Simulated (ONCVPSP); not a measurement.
**LDA (Perdew-Zunger) ONCV dataset for thallium (Tl), scalar-relativistic all-electron reference.**

Tl (Z = 81), optimised norm-conserving Vanderbilt (ONCV), made with ONCVPSP 4.0.1 (LDA (Perdew-Zunger), scalar-relativistic). Core [Xe] 4f14, reference 5d10 6s2 6p1. Waves: 6s: rc 2.05 bohr, ncon 4, nbas 9, qcut 3.5 1/bohr, 1 projector; 6p: rc 3.05 bohr, ncon 4, nbas 9, qcut 2.5 1/bohr, 3 projectors, debl 3.9 Ha; 5d: rc 1.75 bohr, ncon 4, nbas 9, qcut 8.2 1/bohr, 1 projector. Local part: polynomial inside 1.75 bohr (lpopt 4, dvloc0 -1 Ha). Core correction: none.

All-electron outer shells of the reference configuration (LDA (Perdew-Zunger), scalar-relativistic, ld1.x):

| shell | level (eV) | outermost node (bohr) | outermost maximum (bohr) |
| --- | --- | --- | --- |
| 4f | -114.41 | – | 0.36 |
| 5p | -76.26 | 0.50 | 0.90 |
| 5d | -15.62 | 0.53 | 1.11 |
| 6s | -9.83 | 1.04 | 2.08 |
| 6p | -2.58 | 1.23 | 2.91 |

(1) Does the generator finish with these settings?

Answers

(1) No. ONCVPSP 4.0.1 stopped with "ERROR pspot: first pseudo wave function has node, program will stop": the optimised pseudo-wave of the first projector has a node, so the radial equation cannot be inverted for a potential. It happened in the s channel.

The ONCVPSP run behind this lasted 0.68 s of wall time on one thread (processor not recorded).
